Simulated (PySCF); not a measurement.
# Computed vibrations of [RaSF]−

[RaSF]− (singlet). PySCF 2.14.0, RKS PBE0, Ra CRENBL with ECP78, S def2-SVP, F def2-SVP; non-relativistic Hamiltonian with scalar-relativistic core potentials where named; density fitting; no spin-orbit coupling. Central differences of gradients.

```xyz
3

Ra   -0.1423    0.0000   -0.2531
S     2.2616    0.0000    1.1645
F    -2.1134    0.0000    1.0514
```

Run from Python with OMP_NUM_THREADS=2. Where DIIS fails, smearing, a level shift and second-order steps follow.
It took 13 s on 2 threads of Arm Neoverse V2, with other jobs on the host.

(1) What are the harmonic wavenumbers and infrared intensities?

(2) Is this a minimum?

Results:

(1) Modes are labelled in Cs; negative numbers are unstable modes, those under 60 cm⁻¹ near the noise; a finer grid moves soft modes by up to 10 cm⁻¹.
| cm⁻¹ | km/mol | symmetry |
| --- | --- | --- |
| 78 | 10.1 | a' |
| 295 | 53.4 | a' |
| 399 | 78.0 | a' |

(2) Yes. Ideal gas at 298.15 K and 1 bar: S = 318.9 J/(mol K), Cp = 54.7 J/(mol K), H − H(0 K) = 13.9 kJ/mol (rigid rotor, harmonic modes, spin degeneracy alone).
